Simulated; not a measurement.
V(NH2)2(NMe2)2 (C4H16N4V). The state is a doublet with charge 0. Geometry PBE-D4/def2-SVP.

```xyz
25

V    -0.196    0.447   -0.594
N    -1.852    0.503   -1.441
H    -2.577   -0.214   -1.308
H    -2.305    1.382   -1.722
N     0.882    1.691   -1.463
H     1.769    2.033   -1.069
H     0.913    1.791   -2.485
N     0.422   -1.308   -0.699
C     0.129   -2.158   -1.835
C     1.516   -1.793    0.117
H     1.012   -2.289   -2.510
H    -0.696   -1.723   -2.434
H    -0.178   -3.183   -1.510
H     1.718   -1.089    0.950
H     1.288   -2.794    0.561
H     2.462   -1.910   -0.469
N    -0.247    0.923    1.207
C    -0.691    0.013    2.243
C    -0.235    2.310    1.624
H    -0.016    0.043    3.134
H    -0.708   -1.027    1.862
H    -1.718    0.260    2.611
H     0.090    2.957    0.785
H    -1.242    2.663    1.962
H     0.464    2.473    2.481
```

Task: Estimate the α-spin orbital energies around the gap (eV) with HF/STO-3G, PBE-D4/def2-SVP, r2SCAN-D4/def2-TZVP, B97M-V/def2-TZVP, PBE0-D4/def2-TZVP.

Result: 
```json
{"orbital": "HOMO−5", "HF/STO-3G": "-10.70", "PBE-D4/def2-SVP": "-7.19", "r2SCAN-D4/def2-TZVP": "-7.68", "B97M-V/def2-TZVP": "-7.85", "PBE0-D4/def2-TZVP": "-8.83"}
{"orbital": "HOMO−4", "HF/STO-3G": "-8.43", "PBE-D4/def2-SVP": "-5.93", "r2SCAN-D4/def2-TZVP": "-6.50", "B97M-V/def2-TZVP": "-6.62", "PBE0-D4/def2-TZVP": "-7.63"}
{"orbital": "HOMO−3", "HF/STO-3G": "-8.34", "PBE-D4/def2-SVP": "-5.23", "r2SCAN-D4/def2-TZVP": "-5.79", "B97M-V/def2-TZVP": "-5.91", "PBE0-D4/def2-TZVP": "-6.87"}
{"orbital": "HOMO−2", "HF/STO-3G": "-8.31", "PBE-D4/def2-SVP": "-4.72", "r2SCAN-D4/def2-TZVP": "-5.17", "B97M-V/def2-TZVP": "-5.32", "PBE0-D4/def2-TZVP": "-6.24"}
{"orbital": "HOMO−1", "HF/STO-3G": "-6.89", "PBE-D4/def2-SVP": "-4.54", "r2SCAN-D4/def2-TZVP": "-4.94", "B97M-V/def2-TZVP": "-5.09", "PBE0-D4/def2-TZVP": "-6.14"}
{"orbital": "HOMO", "HF/STO-3G": "-6.76", "PBE-D4/def2-SVP": "-3.35", "r2SCAN-D4/def2-TZVP": "-4.15", "B97M-V/def2-TZVP": "-4.42", "PBE0-D4/def2-TZVP": "-5.91"}
{"orbital": "LUMO", "HF/STO-3G": "7.50", "PBE-D4/def2-SVP": "-1.47", "r2SCAN-D4/def2-TZVP": "-1.80", "B97M-V/def2-TZVP": "-1.96", "PBE0-D4/def2-TZVP": "-0.94"}
{"orbital": "LUMO+1", "HF/STO-3G": "7.68", "PBE-D4/def2-SVP": "-0.95", "r2SCAN-D4/def2-TZVP": "-1.19", "B97M-V/def2-TZVP": "-1.34", "PBE0-D4/def2-TZVP": "-0.35"}
{"orbital": "LUMO+2", "HF/STO-3G": "7.78", "PBE-D4/def2-SVP": "-0.87", "r2SCAN-D4/def2-TZVP": "-1.09", "B97M-V/def2-TZVP": "-1.24", "PBE0-D4/def2-TZVP": "-0.26"}
{"orbital": "LUMO+3", "HF/STO-3G": "9.19", "PBE-D4/def2-SVP": "-0.22", "r2SCAN-D4/def2-TZVP": "-0.14", "B97M-V/def2-TZVP": "-0.22", "PBE0-D4/def2-TZVP": "0.46"}
{"orbital": "LUMO+4", "HF/STO-3G": "13.10", "PBE-D4/def2-SVP": "-0.12", "r2SCAN-D4/def2-TZVP": "0.30", "B97M-V/def2-TZVP": "-0.18", "PBE0-D4/def2-TZVP": "0.62"}
{"orbital": "LUMO+5", "HF/STO-3G": "16.20", "PBE-D4/def2-SVP": "1.53", "r2SCAN-D4/def2-TZVP": "1.60", "B97M-V/def2-TZVP": "0.98", "PBE0-D4/def2-TZVP": "1.67"}
{"orbital": "β HOMO", "HF/STO-3G": "-7.07", "PBE-D4/def2-SVP": "-4.57", "r2SCAN-D4/def2-TZVP": "-5.03", "B97M-V/def2-TZVP": "-5.16", "PBE0-D4/def2-TZVP": "-6.04"}
{"orbital": "β LUMO", "HF/STO-3G": "8.70", "PBE-D4/def2-SVP": "-1.35", "r2SCAN-D4/def2-TZVP": "-1.19", "B97M-V/def2-TZVP": "-1.37", "PBE0-D4/def2-TZVP": "-0.19"}
```

Time and hardware: 5 timed runs behind this (inputs of 25 atoms) took 1.3 to 31 s of wall time each (median 19 s), on 6 threads of Intel Xeon at 2.7 GHz. Among them: PBE-D4/def2-SVP single point, 7 s; r2SCAN-D4/def2-TZVP single point, 19 s; PBE0-D4/def2-TZVP single point, 30 s; B97M-V/def2-TZVP single point, 31 s. Launch command: `dft run in.yaml --threads 6 --pin off --events-out ev --progress --plain --max-ram 7833MiB`. Each time covers all that its run computed. The hosts were shared, and the program was a development build.
